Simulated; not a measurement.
Reaction (formal exchange of groups at a B–In bond): `C=C[B](C)[InH2]` + `[F][GaH2]` → `C=C[B](C)[GaH][F]` + `[InH3]`

Calculated with an electronic-structure code (gas phase, PBE0-D4/def2-TZVP geometries, no zero-point term in ΔE). CBS: MP2 limit from def2 TZ/QZ plus the TZ coupled-cluster correction, frozen cores. Functionals use def2-TZVPP. HSE06 is defined as in plane-wave codes. Elements past krypton have def2 core potentials. For Ga, In outer-core shells are correlated without core-valence functions, which leaves a few kJ/mol of doubt a bond. Scalar relativity is left out up to krypton. One conformer a species, not always the lowest.

```tsv
level	ΔE (kcal/mol)
PBE0-D4	-0.6
HSE06	-0.4
```

(1) What does CCSD(T)/CBS give? (An estimate is asked.)

(2) What do rigid-rotor, harmonic-oscillator terms from PBE0-D4/def2-TZVP frequencies (298.15 K, 1 bar) make of the CCSD(T)/CBS value? (An estimate is asked.)

Largest T1 diagnostic among the species: 0.014.

## Answers

(1) Computed: +0.9 kcal/mol. The listed levels differ from it by -1.5, -1.3 kcal/mol.

(2) The program gave: ΔZPE = -0.2 kcal/mol, ΔH = +0.7 kcal/mol, ΔS = -17 J/(mol·K), ΔG = +1.9 kcal/mol. Modes under 50 cm⁻¹ make the entropy rough.

Leaving LDA and LC-ωPBE aside and taking each functional with its dispersion term where it has one, the values, not all of them listed here, spread over 2.0 kcal/mol, from B97M-V to PBE-QIDH. In def2-TZVPP, CCSD(T) changes the Hartree–Fock value by +1.2 kcal/mol (the triples alone add +0.1 kcal/mol) and MP2 changes it by +2.5 kcal/mol.

CCSD(T)/CBS has its own doubt, a few kJ/mol and more with outer-core shells, so smaller differences from it don't rank the levels.

Wall times of runs on species here (4 to 13 atoms): LC-wPBE/def2-TZVPP single point (3 runs), 1.4 to 7.5 s each on 2 to 4 threads, plus one NVIDIA H100 GPU for one of the runs; PBE0-D4/def2-TZVP vibrational analysis (4 runs), 27 s to 2 min each on 2 to 4 threads, plus one NVIDIA H100 GPU for one of the runs. They ran on AMD EPYC 7R13 or AMD EPYC 9R45 (where recorded). Some hosts and some GPUs were shared with other jobs. The program was a development build.
